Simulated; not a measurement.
The niobium ion Nb16+, 25 electrons, occupied as [Ne] 3s2 3p5 3d7 4f1 (not the ground configuration).

All-electron calculation, scalar-relativistic Kohn-Sham, B86b exchange with PBE correlation, spin-polarised, spherical densities, point nucleus; open shells are filled with parallel spins first (spin-orbit coupling, left out, can overturn this in heavy ions). Program: a radial shooting solver on a logarithmic mesh with Libxc functionals.

Energy parts (hartree):
total: -3685.28973
kinetic: 3798.50143
electron-nucleus: -8439.81385
Hartree: 1059.17901
exchange-correlation: -103.15632

Orbitals (lengths in bohr, moments of r in powers of bohr):
1s up: occ. 1; eigenvalue (hartree) -709.8783; <1/r> 42.40
1s down: occ. 1; eigenvalue (hartree) -709.8327; <1/r> 42.41
2s up: occ. 1; eigenvalue (hartree) -114.8279; <1/r> 9.550
2s down: occ. 1; eigenvalue (hartree) -114.5975; <1/r> 9.562
2p up: occ. 3; eigenvalue (hartree) -104.5549; <1/r> 9.294
2p down: occ. 3; eigenvalue (hartree) -104.3586; <1/r> 9.303
3s up: occ. 1; eigenvalue (hartree) -32.26096; <1/r> 3.428
3s down: occ. 1; eigenvalue (hartree) -31.86047; <1/r> 3.415
3p up: occ. 3; eigenvalue (hartree) -28.88121; <1/r> 3.288
3p down: occ. 2; eigenvalue (hartree) -28.47637; <1/r> 3.275
3d up: occ. 5; eigenvalue (hartree) -23.56613; <1/r> 3.097
3d down: occ. 2; eigenvalue (hartree) -23.14159; <1/r> 3.090
4f up: occ. 1; eigenvalue (hartree) -9.21464; <1/r> 1.211
4f down: occ. 0; eigenvalue (hartree) -8.98466; <1/r> 1.201

The highest occupied level is 4f up at -250.74 eV. Summed over all electrons, <r^2> = 3.906 bohr^2, which gives a Langevin (diamagnetic) susceptibility term of -3.09 x 10^-6 cm^3/mol.

Time and hardware: the run behind this took 0.21 s (wall time) on one thread (processor not recorded).
